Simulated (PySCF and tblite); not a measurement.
Values are calculated unless marked as measured or tabulated.
Stationary points of C$_{6}$H$_{3}$BrOS at GFN2-xTB, in Å:

Structure A

```
 1 C     2.183   -0.282   -0.613
 2 C     1.338    0.419    0.125
 3 C    -0.085    0.164    0.202
 4 C    -1.204    0.625   -0.444
 5 Br   -1.452    1.850   -1.810
 6 C    -2.148   -0.197    0.318
 7 S    -3.740   -0.417    0.322
 8 C    -0.933   -0.730    1.065
 9 O    -0.735   -1.508    1.942
10 H     3.236   -0.061   -0.624
11 H     1.853   -1.099   -1.233
12 H     1.686    1.235    0.749
```

Structure B

```
 1 C     2.115    0.248   -0.822
 2 C     1.377   -0.074    0.246
 3 C    -0.046   -0.083    0.271
 4 C    -1.090    0.183   -0.597
 5 Br   -1.189    0.726   -2.364
 6 C    -2.140   -0.115    0.367
 7 S    -3.752   -0.111    0.346
 8 C    -1.025   -0.417    1.356
 9 O    -0.954   -0.765    2.493
10 H     3.190    0.235   -0.779
11 H     1.672    0.530   -1.762
12 H     1.846   -0.355    1.179
```

Structure C

```
 1 C     2.242   -0.393   -0.065
 2 C     1.265    0.469   -0.369
 3 C    -0.099    0.193   -0.083
 4 C    -1.296    0.860   -0.269
 5 Br   -1.713    2.503   -1.012
 6 C    -2.120   -0.184    0.324
 7 S    -3.696   -0.391    0.598
 8 C    -0.828   -0.955    0.549
 9 O    -0.527   -2.007    1.021
10 H     3.273   -0.177   -0.285
11 H     2.024   -1.334    0.412
12 H     1.476    1.417   -0.848
```

Geometries: GFN2-xTB; energies: PBE0/pcSseg-1 + D3(BJ); zero-point and thermal terms from GFN2-xTB harmonic modes (soft modes blended into free rotors).

**Question.** Which structure is a saddle point, and along which motion?

**Answer.** A: one imaginary mode (126i cm⁻¹ at GFN2-xTB, mostly on C1, H11, H12), along the rotation about the C3–C2 bond (torsion C4–C3–C2–C1 from -180° to 0°, rising).

**Question.** Give their symmetry and energies above the lowest.

**Answer.** A C1, 8.4 kcal/mol; B Cs, 1.6 kcal/mol; C Cs, 0.0 kcal/mol.

Spin–orbit effects of heavy atoms on shieldings are missing.

Timing: the run behind this (12 atoms in its input) took 2.9 min (wall time) on one thread of Arm Neoverse N1, with a peak memory of 0.85 GiB. The host was shared with other jobs, which can slow a run.
